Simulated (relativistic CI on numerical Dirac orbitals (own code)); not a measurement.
Energy levels of U68+

Calculated at this level of theory: Dirac-Coulomb-Breit CI, orbitals from a KLI potential per configuration, model QED, unscaled Slater integrals (own radial code, finite nucleus).

Configurations in the expansion (outside the closed core [Ne]): 3s2 3p6 3d6, 3s2 3p5 3d7, 3s2 3p4 3d8, 3s 3p6 3d7, 3p6 3d8, 3s 3p5 3d8, 3s2 3p6 3d5 4s, 3s2 3p6 3d5 4p, 3s2 3p4 3d7 4s, 3s2 3p6 3d5 4d, 3s2 3p4 3d7 4p, 3s2 3p5 3d6 4s, 3s2 3p6 3d5 4f, 3s2 3p4 3d7 4d, 3s2 3p5 3d6 4p, 3s 3p5 3d7 4s, 3s2 3p6 3d4 4s2, 3s2 3p5 3d6 4d, 3s 3p6 3d6 4s, 3p6 3d7 4s, 3s2 3p6 3d5 5s, 3s2 3p5 3d5 4s2, 3p6 3d7 4d, 3s 3p6 3d5 4s2. Levels of other configurations are missing.

The lowest level is 3s2 3p6 3d6 3F_4, with 43 % of that term; Hund's rules for 3s2 3p6 3d6 give 5D with J = 4, of which the calculation keeps J, while another term leads.

```csv
No.,Configuration,Term,J,E (Ry),%,Next component (%),Landé g,jj configuration (%)
1,3s2 3p6 3d6,3F,4,0.0000,43,24 5D,1.203,3d5/2^2 (99)
2,3s2 3p6 3d6,3P,2,0.8371,36,23 3D,1.218,3d5/2^2 (99)
3,3s2 3p6 3d6,3P,0,2.8318,58,32 1S,,3d5/2^2 (98)
4,3s2 3p6 3d6,5D,3,13.8538,54,30 3F,1.295,3d3/2^3 3d5/2^3 (99)
5,3s2 3p6 3d6,5D,4,13.8604,47,23 3H,1.176,3d3/2^3 3d5/2^3 (99)
6,3s2 3p6 3d6,5D,1,14.3657,40,32 3P,1.207,3d3/2^3 3d5/2^3 (99)
7,3s2 3p6 3d6,3H,6,14.5463,63,37 1I,1.086,3d3/2^3 3d5/2^3 (100)
8,3s2 3p6 3d6,3G,5,14.5929,63,37 3H,1.119,3d3/2^3 3d5/2^3 (100)
9,3s2 3p6 3d6,3F,2,15.3687,46,27 3P,0.999,3d3/2^3 3d5/2^3 (99)
10,3s2 3p6 3d6,3D,3,15.5160,35,24 3G,1.063,3d3/2^3 3d5/2^3 (100)
11,3s2 3p6 3d6,3P,0,16.3495,55,40 1S,,3d3/2^3 3d5/2^3 (98)
12,3s2 3p6 3d6,1G,4,16.9248,49,25 3F,1.043,3d3/2^3 3d5/2^3 (99)
13,3s2 3p6 3d6,3P,1,17.0911,74,21 3D,1.269,3d3/2^3 3d5/2^3 (99)
14,3s2 3p6 3d6,3F,3,17.1309,58,36 1F,1.047,3d3/2^3 3d5/2^3 (100)
15,3s2 3p6 3d6,1D,2,17.1369,29,25 3P,1.106,3d3/2^3 3d5/2^3 (98)
16,3s2 3p6 3d6,5D,2,28.1663,66,20 3P,1.405,3d3/2^2 3d5/2^4 (99)
17,3s2 3p6 3d6,5D,0,28.4167,67,31 1S,,3d3/2^2 3d5/2^4 (99)
18,3s2 3p6 3d6,3H,4,28.6413,42,33 3F,1.097,3d3/2^2 3d5/2^4 (100)
19,3s2 3p6 3d6,5D,3,28.9624,37,17 3G,1.195,3d3/2^2 3d5/2^4 (99)
20,3s2 3p6 3d6,3H,5,29.0413,63,37 3G,1.076,3d3/2^2 3d5/2^4 (100)
21,3s2 3p6 3d6,1I,6,29.2866,63,37 3H,1.042,3d3/2^2 3d5/2^4 (100)
22,3s2 3p6 3d6,3F,3,29.8084,42,36 3G,0.979,3d3/2^2 3d5/2^4 (100)
23,3s2 3p6 3d6,3D,1,29.9465,51,38 3P,0.967,3d3/2^2 3d5/2^4 (99)
24,3s2 3p6 3d6,1G,4,30.0767,48,39 3G,1.028,3d3/2^2 3d5/2^4 (99)
25,3s2 3p6 3d6,3F,2,30.2849,35,31 3P,1.040,3d3/2^2 3d5/2^4 (99)
26,3s2 3p6 3d6,3F,2,31.4885,63,22 3P,0.893,3d3/2^2 3d5/2^4 (99)
27,3s2 3p6 3d6,3F,4,31.9798,62,33 1G,1.146,3d3/2^2 3d5/2^4 (100)
28,3s2 3p6 3d6,1D,2,33.6435,72,13 3P,1.030,3d3/2^2 3d5/2^4 (99)
29,3s2 3p6 3d6,1S,0,35.4991,77,22 3P,,3d3/2^2 3d5/2^4 (99)
30,3s2 3p6 3d6,3P,1,43.1074,56,44 5D,1.483,3d3/2 3d5/2^5 (100)
31,3s2 3p6 3d6,1G,4,44.2027,33,24 3F,1.023,3d3/2 3d5/2^5 (100)
32,3s2 3p6 3d6,3P,2,44.8372,26,25 1D,1.154,3d3/2 3d5/2^5 (99)
33,3s2 3p6 3d6,3F,3,45.0794,35,23 1F,1.056,3d3/2 3d5/2^5 (99)
34,3s2 3p5 3d7,5G°,6,45.7302,57,37 3H°,1.235,3p3/2^3 3d5/2^3 (99)
35,3s2 3p5 3d7,3G°,5,46.7582,46,35 5F°,1.211,3p3/2^3 3d5/2^3 (99)
36,3s2 3p5 3d7,3P°,0,46.8588,60,34 1S°,,3p3/2^3 3d5/2^3 (99)
37,3s2 3p5 3d7,3D°,3,46.9705,51,18 3F°,1.225,3p3/2^3 3d5/2^3 (99)
38,3s2 3p5 3d7,3P°,2,48.3562,34,28 1D°,1.242,3p3/2^3 3d5/2^3 (99)
39,3s2 3p5 3d7,3F°,4,48.4025,55,22 5D°,1.246,3p3/2^3 3d5/2^3 (98)
40,3s2 3p5 3d7,3P°,2,49.6060,34,22 3D°,1.208,3p3/2^3 3d5/2^3 (99)
41,3s2 3p5 3d7,3F°,4,50.1841,42,21 5D°,1.194,3p3/2^3 3d5/2^3 (99)
42,3s2 3p5 3d7,3D°,3,50.2997,50,15 1F°,1.203,3p3/2^3 3d5/2^3 (99)
43,3s2 3p5 3d7,3D°,3,51.4381,40,17 1F°,1.245,3p3/2^3 3d5/2^3 (98)
44,3s2 3p5 3d7,1P°,1,51.5532,29,25 3D°,1.197,3p3/2^3 3d5/2^3 (99)
45,3s2 3p5 3d7,3P°,1,52.7912,34,27 1P°,1.155,3p3/2^3 3d5/2^3 (97)
```

Energies count from the lowest computed level; ° marks odd parity. Filled j subshells are mostly left out of the jj labels.

The mean weight of the leading LS term, summed over parents, in these 45 levels is 49 %, and that of the leading jj configuration (from the same eigenvectors) 99 %, so the LS labels are nominal.

At this charge energies of transitions that change n are usually good to better than 1 %, and those within a shell (Δn = 0) to a few per cent.

LS names give the leading component of a level, which can be under half, so a name can repeat, a term be missing and a line seem to break the LS rules.

Cost: the calculation behind this needed 24 s on one thread (processor not recorded).
